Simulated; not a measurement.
Consider the atomization: `FBOCF` → B• + C• + 2 F• + 3 H• + O•.

Gas-phase electronic energies from the program, PBE0-D4/def2-TZVP geometries. CCSD(T)/CBS adds triple-zeta CCSD(T) − MP2 to the extrapolated MP2 energy (def2 sets, frozen cores). This one scheme is used for every species, atoms too. DFT in def2-TZVPP. Open shells (•) are unrestricted, without spin–orbit coupling. Spin–orbit coupling would lower the free atoms: a little for B, C, F, O. Each species was taken in one conformer, which may not be the lowest.

```tsv
level	ΔE (kJ/mol)
LDA (SPW92)	3881.5
r2SCAN0-D4	3263.3
CAM-B3LYP-D4	3353.1
HF/def2-SVP	2481.0
CCSD/def2-SVP	3141.8
CCSD(T)/def2-SVP	3173.6
CCSD(T)/def2-TZVPP	3236.8
MP2/CBS(def2)	3431.9
```

(1) What does CCSD(T)/CBS give? (Best estimate.)

(2) What do rigid-rotor, harmonic-oscillator terms from PBE0-D4/def2-TZVP frequencies (298.15 K, 1 bar) make of the CCSD(T)/CBS value? (Best estimate.)

Largest T1 diagnostic among the species: 0.014.

Results:

(1) The program gave: +3318.0 kJ/mol. The listed levels differ from it by 563.5, -54.7, 35.1, -837.0, -176.2, -144.4, -81.2, 113.9 kJ/mol.

(2) Computed: ΔZPE = -136.1 kJ/mol, ΔH = +3215.1 kJ/mol, ΔS = 827 J/(mol·K), ΔG = +2968.3 kJ/mol. Open shells count their whole term as degenerate.

Leaving LDA and LC-ωPBE aside and taking each functional with its dispersion term where it has one, the values, not all of them listed here, spread over 227.6 kJ/mol, from BHLYP-D4 to PBE-D4. LDA lies +474.2 kJ/mol from PBE without D4, its usual overbinding. The D4 term adds +16.3 kJ/mol with B3LYP and +8.4 kJ/mol with PBE0; it sums over pairs of atoms, weighted by their polarisabilities, and B3LYP, whose exchange is more repulsive, gets the larger term.

B3LYP here is the variant with VWN-RPA as its local correlation; programs differ in this.

For atomizations the MP2-based limit and the directly extrapolated one differ by several kJ/mol either way, and by 10 to 25 for some Ge, Se and Sn compounds, so smaller differences from it don't rank the levels.

Wall-clock times of runs on species here (8 atoms): LC-wPBE/def2-TZVPP single point, 4.2 s; BHLYP-D4/def2-TZVPP single point, 4.6 s; CAM-B3LYP-D4/def2-TZVPP single point, 5.5 s; CCSD(T)/def2-SVP single point, 7.5 s; PBE0-D4/def2-TZVP relaxation, 43 s; CCSD(T)/def2-TZVPP single point, 3.1 min. They ran on 2 threads of Arm Neoverse N1. The hosts were shared with other jobs. The program was a development build.
